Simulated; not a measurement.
Reactions of C$_{2}$H$_{9}$FSi$_{2}$, SMILES `CC[SiH2][SiH2]F`.

Calculated with an electronic-structure code (gas phase, PBE0-D4/def2-TZVP geometries, no zero-point term in ΔE). CCSD(T)/CBS adds triple-zeta CCSD(T) − MP2 to the extrapolated MP2 energy (def2 sets, frozen cores). This one scheme is used for every species. DFT in def2-TZVPP. def2 core potentials past Kr. For I, Se outer-core shells are correlated without core-valence functions, which leaves a few kJ/mol of doubt a bond. Scalar relativity is left out up to krypton. One conformer a species, not always the lowest.

```tsv
reaction	ωB97X-V (eV)	PBE0-D4 (eV)	r2SCAN-D4 (eV)	CCSD(T)/CBS(def2) (eV)
`CC[SiH2][SiH2]F` + `O[SiH2]O` → `CC[SiH3]` + `O[SiH2]O[SiH2]F`	-1.38	-1.24	-1.36	-1.43
`CC[SiH2][SiH2]F` + `B[SeH]` → `B[Se][SiH2]F` + `CC[SiH3]`	-0.65	-0.62	-0.65	-0.71
`CC[SiH2][SiH2]F` + H–F → `FC[SiH2][SiH2]F` + CH₄	0.48	0.57	0.48	0.64
`CC[SiH2][SiH2]F` + `Cl[SiH2]CI` → `CC[SiH2]I` + `F[SiH2]C[SiH2]Cl`	-1.67	-1.64	-1.69	-1.67
`CC[SiH2][SiH2]F` → `C[SiH]([SiH3])CF`	1.80	1.76	1.80	1.90
`CC[SiH2][SiH2]F` + `N=C(N)S` → `CSC(=N)N` + `C[SiH2][SiH2]F`	-0.06	-0.07	-0.10	-0.06
`CC[SiH2][SiH2]F` + `[CH3][Al]([OH])[SiH3]` → `CC[SiH2][SiH3]` + `[CH3][Al]([OH])[SiH2]F`	0.04	0.04	0.05	0.04
`CC[SiH2][SiH2]F` + NH₃ → `N[SiH2][SiH2]F` + `CC`	-0.50	-0.45	-0.49	-0.48
`CC[SiH2][SiH2]F` + `OCF` → `CCOCF` + `F[SiH2][SiH3]`	0.53	0.62	0.57	0.61
`CC[SiH2][SiH2]F` + NH₃ → `N[SiH2]F` + `CC[SiH3]`	-0.82	-0.70	-0.79	-0.83
```

Largest T1 diagnostic: 0.014, for `N=C(N)S`.

Wall-clock times of runs on species here (2 to 14 atoms): PBE0-D4/def2-TZVPP single point (26 runs), 0.15 to 5.5 s each; wB97X-V/def2-TZVPP single point (26 runs), 0.4 to 14 s each; PBE0-D4/def2-TZVP relaxation (26 runs), 0.76 to 91 s each; CCSD(T)/def2-TZVPP single point (26 runs), 0.25 s to 15 min each. They ran on 2 to 4 threads of various AMD EPYC, Arm Neoverse and Intel Xeon processors (where recorded). Some hosts were shared, and the program was a development build.
